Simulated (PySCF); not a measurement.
Field gradients from PBE0/pcSseg-1 densities (PySCF, non-relativistic) at GFN2-xTB geometries, isolated species, one conformer each; χzz is the principal value of largest magnitude, with Q(14N) = 0.02044 b. GFN2-xTB bond lengths can be off by several hundredths of an ångström, more for odd bonds, and the gradients follow them. These gradients aren't converged with respect to the basis.

Question: Rank these 14N sites by the size of the quadrupole coupling, smallest first.
A. The silicon-bound nitrogen of `N[Si@@H]1CC[C@@H]1F`
B. N4 (silicon-bound nitrogen) in `[CH:1]1=[N:2][Si@H:3]([NH:4][CH:5]2[CH2:6][CH2:7][CH2:8]2)[CH2:9]1`
C. The silicon-bound nitrogen of `F[C@@H]1CN[SiH2]C1`
D. N3 (enamine nitrogen) in `[CH2:1]=[CH:2][N:3]([CH3:4])[C@H:5]1[CH:6]=[N:7][SiH2:8][CH2:9]1`
E. N8 (silicon-bound nitrogen) in `[CH:1]#[C:2][CH2:3][C@@H:4]([CH2:5][N:6]=[CH2:7])[NH:8][SiH3:9]`

Answer: A (4.292 MHz), B (4.573 MHz), E (4.850 MHz), C (5.438 MHz), D (5.719 MHz).

All sites together:

| nucleus | site | Vzz (au) | η | χzz (MHz) |
| --- | --- | --- | --- | --- |
| 14N | N8 (silicon-bound nitrogen) in [CH:1]#[C:2][CH2:3][C@@H:4]([CH2:5][N:6]=[CH2:7])[NH:8][SiH3:9] | -1.010 | 0.35 | -4.850 |
| 14N | N4 (silicon-bound nitrogen) in [CH:1]1=[N:2][Si@H:3]([NH:4][CH:5]2[CH2:6][CH2:7][CH2:8]2)[CH2:9]1 | -0.952 | 0.38 | -4.573 |
| 14N | the silicon-bound nitrogen of F[C@@H]1CN[SiH2]C1 | -1.132 | 0.35 | -5.438 |
| 14N | N3 (enamine nitrogen) in [CH2:1]=[CH:2][N:3]([CH3:4])[C@H:5]1[CH:6]=[N:7][SiH2:8][CH2:9]1 | -1.191 | 0.07 | -5.719 |
| 14N | the silicon-bound nitrogen of N[Si@@H]1CC[C@@H]1F | -0.894 | 0.32 | -4.292 |

Cost: 5 timed runs behind this (PBE0/pcSseg-1 NMR shielding; inputs of 14 to 21 atoms) took 17 to 85 s of wall time each (median 48 s), on one thread of Arm Neoverse N1 or Arm Neoverse V1 (where recorded). Some hosts were shared with other jobs.
